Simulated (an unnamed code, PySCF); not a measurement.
Al(OH)3(NH3) (AlH6NO3), SMILES N.[OH][Al]([OH])[OH] (of its parts, which are bonded in the computed structure), neutral, multiplicity 1. Atoms are numbered in the order given.

```xyz
11

Al    -0.1159     0.0835     0.0969
O      0.5983     1.6624     0.0667
H      0.0751     2.4402    -0.1436
O      0.0472    -0.8450     1.5513
H      0.1707    -0.4172     2.4026
O     -1.5301    -0.1780    -0.8703
H     -2.3447    -0.5059    -0.4806
N      1.2319    -0.8922    -1.0492
H      1.6589    -1.6492    -0.5115
H      1.9610    -0.2439    -1.3533
H      0.7676    -1.2845    -1.8707
```
Charge 0, spin multiplicity 1.

Coordinates come from a B3LYP-D3(BJ)/def2-SVP optimisation. The structure was generated by enumeration; whether it is a known compound was not checked. Other conformers were not sampled.

Two levels are set side by side: PBE-D3(BJ)/def2-SVP (unnamed code) and B3LYP-D3(BJ)/def2-SVP (unnamed code). Each level has its own optimised geometry; the coordinates shown are those of the second. Frequencies come from the Hessian of PySCF at each geometry. Differences are taken from unrounded values.

| quantity | B3LYP-D3(BJ) |
|---|---|
| mean bond length (Å) | 1.317 |
| bond Al1–O2 (Å) | 1.733 |
| bond Al1–O4 (Å) | 1.733 |
| bond Al1–O6 (Å) | 1.733 |
| bond Al1–N8 (Å) | 2.020 |
| bond O2–H3 (Å) | 0.961 |
| bond O4–H5 (Å) | 0.961 |
| bond O6–H7 (Å) | 0.961 |
| bond N8–H9 (Å) | 1.022 |
| bond N8–H10 (Å) | 1.022 |
| bond N8–H11 (Å) | 1.022 |
| highest harmonic wavenumber (cm⁻¹) | 3923 |
| mean harmonic wavenumber (cm⁻¹) | 1278 |
| zero-point energy (kcal/mol) | 49.33 |

**Question.** What does PBE-D3(BJ) give, and how far is it from B3LYP-D3(BJ)? (Estimate from the structure and the level; the computed values follow.)

**Answer.** 
```csv
quantity,PBE-D3(BJ),PBE-D3(BJ) minus B3LYP-D3(BJ)
mean bond length (Å),1.326,0.010
bond Al1–O2 (Å),1.747,0.014
bond Al1–O4 (Å),1.747,0.014
bond Al1–O6 (Å),1.747,0.014
bond Al1–N8 (Å),2.028,0.007
bond O2–H3 (Å),0.969,0.008
bond O4–H5 (Å),0.969,0.008
bond O6–H7 (Å),0.969,0.008
bond N8–H9 (Å),1.029,0.007
bond N8–H10 (Å),1.029,0.007
bond N8–H11 (Å),1.029,0.007
highest harmonic wavenumber (cm⁻¹),3816,-107
mean harmonic wavenumber (cm⁻¹),1245,-33
zero-point energy (kcal/mol),48.05,-1.28
```

GGA bonds tend to be longer and softer than those of functionals with exact exchange. Differences between two approximate levels are no errors against the true value.
